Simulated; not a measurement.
Species: Po LXXIII. Configuration: [Ne] 3s2 (the NIST ground configuration).

Calculated with a radial shooting solver on a logarithmic mesh with Libxc functionals: Dirac Kohn-Sham, relativistic LDA (MacDonald-Vosko exchange, VWN5 correlation), spin-unpolarised, spherical densities, finite nucleus; Fermi nuclear charge, rms radius 5.5628 fm.

Energy parts (hartree):
part                       energy
total                 -15384.7781
kinetic                18791.1198
electron-nucleus      -35176.1667
Hartree                 1121.4160
exchange-correlation    -121.1471

Orbitals (lengths in bohr, moments of r in powers of bohr; <r^-3> diverges for s and p1/2; r(max) is where P^2 peaks; r(90%) holds 90 % of the orbital's charge):
orbital  occ.  eigenvalue (hartree)    r(max)  r(90%)  <1/r>  <r^-3>
1s1/2       2             -3642.951  0.009530  0.0286  104.6       -
2s1/2       2             -848.2616   0.05535   0.101  26.37       -
2p1/2       2             -828.9402   0.04023  0.0875  26.27       -
2p3/2       4             -737.1853   0.04798  0.0989  20.76   26100
3s1/2       2             -348.6707    0.1484   0.227  10.61       -

The highest occupied level is 3s1/2 at -9487.8 eV. The electron density at the nucleus is 3.157e+06 e/bohr^3.

The run behind this took 0.04 s of wall time on one thread (processor not recorded).
